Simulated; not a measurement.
Reactions of ClHMgO, SMILES `[OH][Mg][Cl]`.

Calculated with an electronic-structure code (gas phase, PBE0-D4/def2-TZVP geometries, no zero-point term in ΔE). CCSD(T)/CBS adds triple-zeta CCSD(T) − MP2 to the extrapolated MP2 energy (def2 sets, frozen cores). This one scheme is used for every species. DFT in def2-TZVPP. For Mg outer-core shells are correlated without core-valence functions, which leaves a few kJ/mol of doubt a bond. One conformer a species, not always the lowest.

```csv
reaction,CCSD(T)/CBS(def2) (kJ/mol)
`[OH][Mg][Cl]` + CH₃SH → `C[S][Mg][OH]` + HCl,86
`[OH][Mg][Cl]` + `CO[SiH](C)N` → `[MgH][Cl]` + `CO[Si](C)(N)O`,1
`[OH][Mg][Cl]` + `N[Si](F)([SiH3])Cl` → `[NH2][Mg][Cl]` + `O[Si](F)([SiH3])Cl`,15
`[OH][Mg][Cl]` + H–F → `[OH][Mg][F]` + HCl,?
`[OH][Mg][Cl]` + `C[S][AlH][Cl]` → `C[S][Mg][Cl]` + `[OH][AlH][Cl]`,-25
```

Q: Fill in the missing values. (Estimate.)

A: the program gave: `[OH][Mg][Cl]` + H–F → `[OH][Mg][F]` + HCl: +24.7 kJ/mol.

Largest T1 diagnostic: 0.012, for `O[Si](F)([SiH3])Cl`.

Wall-clock times of runs on species here: PBE0-D4/def2-TZVP vibrational analysis (13 runs), 1.2 s to 2.8 min each. They ran on 2 to 4 threads of various Arm Neoverse and Intel Xeon processors (where recorded). Some shared hosts; development build.
